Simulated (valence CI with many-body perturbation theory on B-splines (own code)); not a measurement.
**Cn⁹⁷⁺: calculated level list**

Computed by valence CI with perturbative core correlation (CI+MBPT): five valence electrons over a frozen Dirac-Fock core [Ne], a basis of 11 s, 11 p, 10 d, 8 f, 5 g, 2 h functions for each j, with the one-electron correlation potential Σ1 (screened to all orders), the two-electron term Σ2, the three-electron term Σ3, Breit, model QED; selected single and double excitations, second order for the rest, scaled by the run's own slope (own B-spline code, finite nucleus).

The last digits are not significant, and no measured levels were compared; by estimate large intervals hold to a few tenths of a per cent, small ones and those within an open d or f shell to about a per cent. Among the levels kept, up to 4000 cm⁻¹ of a level comes from second order outside the variational space, and about a tenth of that is noise between levels of different J, which matters for small intervals. The start configuration was taken from a lighter ion of the sequence.

Levels 91 to 135 of 186, with energies above the lowest level, (3s^2 3p1/2^2 3p3/2) J=3/2. "Leading %" is the weight of the configuration and term that name the level; weights of strongly mixed levels are sums over their largest components and can fall short. In the jj column 3d3/2^4 stands for four electrons in 3d with j = 3/2.

| No. | Configuration | Term | J | E (Ry) | Leading % | Second component | g | Leading jj |
| --- | --- | --- | --- | --- | --- | --- | --- | --- |
| 91 | 3s 3p3 3d | 2F° | 7/2 | 492.59 | 29 | 15 % 3s 3p3 3d 4F° | 1.118 | 3s 3p1/2 3p3/2^2 3d3/2 (83 %) |
| 92 | 3s 3p3 3d | 4D° | 1/2 | 492.90 | 45 | 14 % 3s2 3p 3d2 4D° | 0.496 | 3s 3p1/2 3p3/2^2 3d3/2 (78 %) |
| 93 | 3s 3p3 3d | 4D° | 5/2 | 493.10 | 22 | 16 % 3s 3p3 3d 4P° | 1.208 | 3s 3p1/2 3p3/2^2 3d3/2 (94 %) |
| 94 | 3s 3p3 3d | 4F° | 3/2 | 494.24 | 36 | 16 % 3s 3p3 3d 2D° | 0.801 | 3s 3p1/2 3p3/2^2 3d3/2 (93 %) |
| 95 | 3s 3p3 3d | 2G° | 7/2 | 494.56 | 52 | 15 % 3s 3p3 3d 4D° | 1.066 | 3s 3p1/2 3p3/2^2 3d3/2 (98 %) |
| 96 | 3s 3p3 3d | 2F° | 5/2 | 494.73 | 31 | 19 % 3s 3p3 3d 2D° | 1.029 | 3s 3p1/2 3p3/2^2 3d3/2 (99 %) |
| 97 | 3s 3p3 3d | 4P° | 3/2 | 494.91 | 29 | 15 % 3s 3p3 3d 4S° | 1.393 | 3s 3p1/2 3p3/2^2 3d3/2 (86 %) |
| 98 | 3s 3p3 3d | 2F° | 5/2 | 494.98 | 31 | 22 % 3s 3p3 3d 2D° | 1.025 | 3s 3p1/2 3p3/2^2 3d3/2 (93 %) |
| 99 | 3s 3p3 3d | 2D° | 5/2 | 497.00 | 12 | 11 % 3s 3p3 3d 4D° | 1.002 | 3s 3p1/2 3p3/2^2 3d3/2 (66 %) |
| 100 | 3s 3p3 3d | 2P° | 3/2 | 497.62 | 14 | 11 % 3s 3p3 3d 4D° | 1.185 | 3s 3p1/2 3p3/2^2 3d3/2 (71 %) |
| 101 | 3s 3p3 3d | 4D° | 1/2 | 498.06 | 52 | 32 % 3s 3p3 3d 2P° | 0.356 | 3s 3p1/2 3p3/2^2 3d3/2 (90 %) |
| 102 | 3p5 | 2P° | 3/2 | 498.29 | 19 | 12 % 3s2 3p 3d2 4D° | 1.038 | 3s^2 3p3/2 3d3/2^2 (40 %) |
| 103 | 3s 3p3 3d | 2P° | 1/2 | 498.70 | 32 | 17 % 3s 3p3 3d 2S° | 1.166 | 3s 3p1/2 3p3/2^2 3d3/2 (85 %) |
| 104 | 3s2 3p 3d2 | 2G° | 7/2 | 501.07 | 30 | 22 % 3s2 3p 3d2 2F° | 1.003 | 3s^2 3p3/2 3d3/2^2 (82 %) |
| 105 | 3s2 3p 3d2 | 4F° | 5/2 | 502.71 | 16 | 14 % 3s 3p3 3d 2F° | 0.988 | 3s^2 3p3/2 3d3/2^2 (53 %) |
| 106 | 3s2 3p 3d2 | 4D° | 1/2 | 503.04 | 37 | 14 % 3s2 3p 3d2 2P° | 0.501 | 3s^2 3p3/2 3d3/2^2 (54 %) |
| 107 | 3s2 3p 3d2 | 4D° | 3/2 | 503.65 | 12 | 12 % 3s2 3p 3d2 4F° | 1.061 | 3s^2 3p3/2 3d3/2^2 (56 %) |
| 108 | 3s2 3p2 3d | 2F | 7/2 | 505.65 | 50 | 39 % 3s2 3p2 3d 4D | 1.221 | 3s^2 3p3/2^2 3d5/2 (99 %) |
| 109 | 3s2 3p 3d2 | 2P° | 3/2 | 505.67 | 20 | 14 % 3s 3p3 3d 2D° | 1.240 | 3s^2 3p3/2 3d3/2^2 (55 %) |
| 110 | 3s2 3p2 3d | 4F | 9/2 | 505.76 | 65 | 34 % 3s2 3p2 3d 2G | 1.225 | 3s^2 3p3/2^2 3d5/2 (99 %) |
| 111 | 3s2 3p2 3d | 2P | 1/2 | 507.26 | 64 | 21 % 3s2 3p2 3d 2S | 1.035 | 3s^2 3p3/2^2 3d5/2 (99 %) |
| 112 | 3s2 3p2 3d | 2D | 5/2 | 509.58 | 72 | 18 % 3s2 3p2 3d 4D | 1.181 | 3s^2 3p3/2^2 3d5/2 (99 %) |
| 113 | 3s2 3p2 3d | 2P | 3/2 | 510.67 | 46 | 24 % 3s2 3p2 3d 2D | 1.185 | 3s^2 3p3/2^2 3d5/2 (98 %) |
| 114 | 3s2 3p2 3d | 2D | 5/2 | 511.23 | 51 | 24 % 3s2 3p2 3d 4P | 1.188 | 3s^2 3p3/2^2 3d5/2 (98 %) |
| 115 | 3s 3p2 3d2 | 6F | 3/2 | 514.55 | 17 | 15 % 3s 3p2 3d2 4D | 0.890 | 3s 3p1/2 3p3/2 3d3/2^2 (78 %) |
| 116 | 3s 3p2 3d2 | 6F | 1/2 | 515.73 | 48 | 32 % 3s 3p2 3d2 4D | -0.049 | 3s 3p1/2 3p3/2 3d3/2^2 (94 %) |
| 117 | 3s 3p2 3d2 | 6G | 5/2 | 516.13 | 23 | 12 % 3s 3p2 3d2 4F | 0.983 | 3s 3p1/2 3p3/2 3d3/2^2 (90 %) |
| 118 | 3s 3p2 3d2 | 4G | 7/2 | 517.66 | 23 | 18 % 3s 3p2 3d2 6G | 1.007 | 3s 3p1/2 3p3/2 3d3/2^2 (98 %) |
| 119 | 3p4 3d | 4D | 3/2 | 518.88 | 14 | 10 % 3p4 3d 2D | 1.074 | 3s 3p1/2 3p3/2 3d3/2^2 (54 %) |
| 120 | 3s 3p2 3d2 | 2G | 9/2 | 519.28 | 27 | 20 % 3s 3p2 3d2 2H | 1.070 | 3s 3p1/2 3p3/2 3d3/2^2 (99 %) |
| 121 | 3p4 3d | 2F | 7/2 | 519.32 | 22 | 20 % 3p4 3d 2G | 1.059 | 3p1/2^2 3p3/2^2 3d3/2 (65 %) |
| 122 | 3p4 3d | 4P | 1/2 | 519.68 | 35 | 14 % 3p4 3d 2P | 1.624 | 3p1/2^2 3p3/2^2 3d3/2 (65 %) |
| 123 | 3p4 3d | 4D | 5/2 | 520.34 | 21 | 17 % 3p4 3d 2F | 1.052 | 3p1/2^2 3p3/2^2 3d3/2 (69 %) |
| 124 | 3p4 3d | 2D | 3/2 | 521.09 | 21 | 16 % 3s 3p2 3d2 4F | 0.838 | 3s 3p1/2 3p3/2 3d3/2^2 (63 %) |
| 125 | 3s 3p2 3d2 | 4G | 5/2 | 522.66 | 29 | 21 % 3s 3p2 3d2 2F | 0.899 | 3s 3p1/2 3p3/2 3d3/2^2 (94 %) |
| 126 | 3s 3p2 3d2 | 4P | 3/2 | 522.74 | 14 | 10 % 3s 3p2 3d2 6D | 1.138 | 3s 3p1/2 3p3/2 3d3/2^2 (81 %) |
| 127 | 3s 3p2 3d2 | 2G | 7/2 | 523.24 | 27 | 23 % 3s 3p2 3d2 4H | 0.938 | 3s 3p1/2 3p3/2 3d3/2^2 (94 %) |
| 128 | 3p4 3d | 2D | 3/2 | 523.94 | 21 | 10 % 3s 3p2 3d2 4P | 1.136 | 3s 3p1/2 3p3/2 3d3/2^2 (58 %) |
| 129 | 3s 3p2 3d2 | 4D | 5/2 | 523.97 | 18 | 11 % 3s 3p2 3d2 6D | 1.173 | 3s 3p1/2 3p3/2 3d3/2^2 (99 %) |
| 130 | 3s 3p2 3d2 | 4D | 3/2 | 524.29 | 21 | 14 % 3s 3p2 3d2 6D | 1.194 | 3s 3p1/2 3p3/2 3d3/2^2 (88 %) |
| 131 | 3s 3p2 3d2 | 2D | 5/2 | 525.00 | 26 | 10 % 3s 3p2 3d2 4D | 1.269 | 3s 3p1/2 3p3/2 3d3/2^2 (97 %) |
| 132 | 3s 3p2 3d2 | 4P | 1/2 | 525.32 | 20 | 18 % 3s 3p2 3d2 6D | 1.779 | 3s 3p1/2 3p3/2 3d3/2^2 (81 %) |
| 133 | 3s 3p2 3d2 | 4D | 7/2 | 525.45 | 11 | 9 % 3p4 3d 2F | 1.147 | 3s 3p1/2 3p3/2 3d3/2^2 (73 %) |
| 134 | 3s 3p3 3d | 6D° | 9/2 | 526.39 | 46 | 25 % 3s 3p3 3d 4G° | 1.342 | 3s 3p1/2 3p3/2^2 3d5/2 (97 %) |
| 135 | 3s 3p3 3d | 4D° | 7/2 | 526.91 | 45 | 25 % 3s 3p3 3d 6D° | 1.355 | 3s 3p1/2 3p3/2^2 3d5/2 (96 %) |

Where two levels of one J and parity lie close, their mixing, g and order are uncertain.

A run of the calculation behind this needed 2.8 min of wall time on one thread of Arm Neoverse V1. The host was shared with other jobs.
